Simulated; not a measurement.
Reaction (substitution at a C–O bond): `FCOC(F)[SiH3]` + `NC[SiH3]` → `FCNC[SiH3]` + `OC(F)[SiH3]`

Gas-phase electronic energies from the program, PBE0-D4/def2-TZVP geometries. CCSD(T)/CBS is the MP2 limit (def2-TZVPP, def2-QZVPP) plus CCSD(T) − MP2 in def2-TZVPP, frozen cores. Functionals use def2-TZVPP. One conformer a species, not always the lowest.

| level | ΔE (kJ/mol) |
| --- | --- |
| PBE0-D4 | -23.4 |
| PBE | -24.7 |
| CCSD/def2-TZVPP | -18.6 |
| SCS-MP2/def2-QZVPP | -21.1 |

Question: What does CCSD(T)/CBS give? (Estimate.)

Answer: the program gave: -21.3 kJ/mol. The listed levels differ from it by -2.1, -3.4, 2.7, 0.2 kJ/mol.

Largest T1 diagnostic among the species: 0.012.

In def2-TZVPP, CCSD(T) changes the Hartree–Fock value by −5.0 kJ/mol (the triples alone add −0.3 kJ/mol) and MP2 changes it by −8.6 kJ/mol.

CCSD(T)/CBS has its own doubt, a few kJ/mol and more with outer-core shells, so smaller differences from it don't rank the levels.

Wall-clock times of runs on species here: CCSD(T)/def2-TZVPP single point (4 runs), 38 s to 8.3 min each. They ran on 2 to 4 threads of Arm Neoverse V1 or Arm Neoverse V2. Shared hosts; development build.
